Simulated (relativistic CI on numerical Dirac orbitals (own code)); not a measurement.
## Inner-shell lines of Rf⁷¹⁺

Calculated at this level of theory: Dirac-Coulomb-Breit CI, orbitals from a KLI potential per configuration, model QED (radiative potential, 1s self-energy scaled to tabulated hydrogen-like ionisation energies), valence Slater integrals scaled by 0.85 (own radial code, finite nucleus).

Configurations in the expansion (outside the closed core [Ar]): 3d¹⁰4s²4p³, 3d⁹4s²4p⁴, 3d⁹4s²4p³4f, 3d⁹4s²4p³5p, 3d⁹4s4p⁵, 3d¹⁰4s4p⁴. Levels of other configurations are missing.

The table holds the strongest lines. The upper levels have an inner-shell vacancy. Auger decay, open to those above the ionisation limit, is not computed, and radiative decays to configurations outside the model are missing too. Absolute energies can be off by a few tenths of a per cent, and at this charge the scaling can make term splittings too narrow, so close lines can change order. LS names give the leading component, which can be well under half, for lower levels too. Brackets number the levels in order of energy.

| λ (Å) | Upper | Lower | A (s⁻¹) | gA (s⁻¹) |
| --- | --- | --- | --- | --- |
| 2.53379 | 3d⁹4s²4p³4f ²P3/2 [73] | 3d¹⁰4s²4p³ ²P°3/2 [1] | 1.42e+15 | 5.68e+15 |
| 2.53372 | 3d⁹4s²4p³4f ²D5/2 [74] | 3d¹⁰4s²4p³ ²P°3/2 [1] | 1.40e+15 | 8.43e+15 |
| 2.53235 | 3d⁹4s²4p³4f ⁴P5/2 [247] | 3d¹⁰4s²4p³ ⁴S°3/2 [2] | 1.39e+15 | 8.31e+15 |
| 2.53206 | 3d⁹4s²4p³4f ²F7/2 [250] | 3d¹⁰4s²4p³ ²D°5/2 [3] | 1.41e+15 | 1.12e+16 |
| 2.53135 | 3d⁹4s²4p³4f ²D5/2 [251] | 3d¹⁰4s²4p³ ²D°5/2 [3] | 1.40e+15 | 8.42e+15 |
| 2.53123 | 3d⁹4s²4p³4f ²D3/2 [254] | 3d¹⁰4s²4p³ ²P°1/2 [4] | 1.37e+15 | 5.47e+15 |
| 2.53122 | 3d⁹4s²4p³4f ²P3/2 [252] | 3d¹⁰4s²4p³ ²D°5/2 [3] | 1.38e+15 | 5.52e+15 |
| 2.53113 | 3d⁹4s²4p³4f ⁴P3/2 [248] | 3d¹⁰4s²4p³ ⁴S°3/2 [2] | 1.39e+15 | 5.56e+15 |
| 2.53054 | 3d⁹4s²4p³4f ²D5/2 [402] | 3d¹⁰4s²4p³ ²P°3/2 [8] | 1.43e+15 | 8.59e+15 |
| 2.52892 | 3d⁹4s²4p³4f ²P3/2 [404] | 3d¹⁰4s²4p³ ²P°3/2 [8] | 1.43e+15 | 5.71e+15 |
| 2.39482 | 3d⁹4s²4p³4f ²D3/2 [103] | 3d¹⁰4s²4p³ ²P°3/2 [1] | 1.61e+15 | 6.45e+15 |
| 2.39431 | 3d⁹4s²4p³4f ²D5/2 [104] | 3d¹⁰4s²4p³ ²P°3/2 [1] | 1.39e+15 | 8.35e+15 |
| 2.39321 | 3d⁹4s²4p³4f ⁴P1/2 [105] | 3d¹⁰4s²4p³ ²P°3/2 [1] | 1.62e+15 | 3.24e+15 |
| 2.39312 | 3d⁹4s²4p³4f ⁴P3/2 [292] | 3d¹⁰4s²4p³ ⁴S°3/2 [2] | 1.19e+15 | 4.77e+15 |
| 2.39247 | 3d⁹4s²4p³4f ²F7/2 [301] | 3d¹⁰4s²4p³ ²D°5/2 [3] | 1.36e+15 | 1.09e+16 |
| 2.39206 | 3d⁹4s²4p³4f ⁴P5/2 [295] | 3d¹⁰4s²4p³ ⁴S°3/2 [2] | 8.77e+14 | 5.26e+15 |
| 2.39166 | 3d⁹4s²4p³4f ²P3/2 [305] | 3d¹⁰4s²4p³ ²D°5/2 [3] | 1.10e+15 | 4.39e+15 |
| 2.39158 | 3d⁹4s²4p³4f ²D5/2 [306] | 3d¹⁰4s²4p³ ²D°5/2 [3] | 7.94e+14 | 4.76e+15 |
| 2.38944 | 3d⁹4s²4p³4f ²D5/2 [441] | 3d¹⁰4s²4p³ ²P°3/2 [8] | 1.59e+15 | 9.54e+15 |
| 2.38927 | 3d⁹4s²4p³4f ²P3/2 [442] | 3d¹⁰4s²4p³ ²P°3/2 [8] | 1.19e+15 | 4.75e+15 |

Cost: the run behind this took 0.76 s (wall time) on one thread (processor not recorded).
